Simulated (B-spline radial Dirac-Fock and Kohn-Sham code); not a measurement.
Energy-loss ionisation edge M4 (3d3/2) of Pr

System: neutral praseodymium, configuration [Xe] 4f3 6s2. The computed values come from a radial atomic solver: the first Born approximation with generalised oscillator strengths from a Dirac-Hartree-Slater potential (longitudinal and transverse terms; continuum final states only, so no white lines or fine structure). The edge is taken at 948.3 eV (tabulated value).

Generalised oscillator strength df/dE of the whole subshell in 10⁻³ per eV, against momentum transfer:

```csv
q (1/a₀),15 eV above,100 eV above,200 eV above,300 eV above
0.0400,6.88,6.47,5.21,4.29
0.0695,6.88,6.47,5.21,4.29
0.121,6.87,6.47,5.21,4.29
0.210,6.87,6.46,5.21,4.29
0.365,6.84,6.44,5.20,4.28
0.634,6.77,6.39,5.17,4.28
1.10,6.56,6.24,5.10,4.25
1.91,5.98,5.81,4.87,4.15
3.33,4.57,4.68,4.19,3.78
5.78,2.26,2.51,2.52,2.54
10.0,0.500,0.578,0.635,0.700
17.5,0.0631,0.0732,0.0811,0.0898
30.3,0.00393,0.00447,0.00504,0.00563
```

As q goes to zero the values tend to the optical oscillator strength. At 300 eV above the edge the largest value on this grid is at q = 0.0400 per a₀; a free electron at rest would take up the loss of 1248 eV at q = 9.58 per a₀, where the Bethe ridge forms once the loss is well above the edge energy.
